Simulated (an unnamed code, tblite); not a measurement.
Species of one formula, Zn$_{2}$H$_{2}$Cl$_{2}$ (singlet), each relaxed with PBE-D4/def2-SVP in the unnamed code.

The xTB rows come from tblite. Correlated methods freeze 28 core orbitals.

Other spin states weren't relaxed.

A: (ClZn-mu-H)2 (Zn2H2Cl2)

B: (HZn-mu-Cl)2 (Zn₂H₂Cl₂)

Task: Estimate which lies lowest at each level, and how far above it the others are (kcal/mol).

Result: 
```
                level     A     B
             GFN1-xTB  17.7   0.0
             GFN2-xTB  67.3   0.0
            HF/STO-3G   0.0  22.1
          HF/def2-SVP  23.7   0.0
         HF/def2-TZVP  17.0   0.0
LDA (SPW92)/def2-TZVP  15.0   0.0
      PBE-D4/def2-SVP  18.8   0.0
     PBE-D4/def2-TZVP  15.4   0.0
  r2SCAN-D4/def2-TZVP  15.7   0.0
     PBE0-D4/def2-SVP  19.7   0.0
    PBE0-D4/def2-TZVP  15.4   0.0
   PBE-QIDH/def2-TZVP  15.1   0.0
         MP2/def2-SVP  20.6   0.0
        MP2/def2-TZVP  16.2   0.0
        CCSD/def2-SVP  20.9   0.0
     CCSD(T)/def2-SVP  20.5   0.0
```
Point groups (tolerance 0.1 Å): A C2h, B D2h. From def2-SVP to def2-TZVP the PBE0 values move by up to 4.3 kcal/mol, so results in the small set are rough.

Timing: 26 timed runs behind this (inputs of 6 atoms) took up to 8.5 s of wall time each (median 3 s), on 1 to 2 threads of Intel Xeon Platinum 8488C. The hosts were shared, so the times are rough. The unnamed code was a development build.
